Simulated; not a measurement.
Values are calculated unless marked as measured or tabulated.
Species: Fr I. Configuration: [Rn] 7s1 (the NIST ground configuration).

Code: a radial shooting solver on a logarithmic mesh with Libxc functionals. Model: scalar-relativistic Kohn-Sham, PBE, spin-unpolarised, spherical densities, finite nucleus; Fermi nuclear charge, rms radius 5.6951 fm.

Energy parts (hartree):
| part | energy |
|---|---|
| total | -24248.4006 |
| kinetic | 27892.3138 |
| electron-nucleus | -60887.6346 |
| Hartree | 9174.6573 |
| exchange-correlation | -427.7372 |

Orbitals (lengths in bohr, moments of r in powers of bohr):
orbital  occ.  eigenvalue (hartree)       <r^4>      <r>   <1/r>
1s          2             -3723.029   2.625e-07  0.01480   111.3
2s          2             -681.1642  0.00003691  0.06222   26.21
2p          6             -576.0838  0.00003194  0.05719   22.50
3s          2             -168.0322    0.001310   0.1605   9.697
3p          6             -138.3998    0.001506   0.1635   8.639
3d         10             -110.3916    0.001158   0.1484   8.065
4s          2             -40.65149     0.02746   0.3502   4.207
4p          6             -30.94747     0.03737   0.3751   3.747
4d         10             -20.41134     0.04835   0.3914   3.380
4f         14              -8.97463     0.06421   0.3971   3.019
5s          2              -8.14136      0.5596   0.7501   1.840
5p          6              -5.27595      0.9430   0.8475   1.588
5d         10              -2.11809       2.342    1.034   1.272
6s          2              -1.04432       17.94    1.763  0.7370
6p          6              -0.44886       53.16    2.259  0.5661
7s          1              -0.07966        1949    5.518  0.2257
7p          0              -0.02230       11740    8.557  0.1432

The highest occupied level is 7s at -2.168 eV. The density falls to 0.001 e/bohr^3 at r = 4.89 bohr. Summed over all electrons, <r^2> = 101.0 bohr^2, which gives a Langevin (diamagnetic) susceptibility term of -80 x 10^-6 cm^3/mol.

Timing: the calculation behind this needed 0.13 s on one thread (processor not recorded).
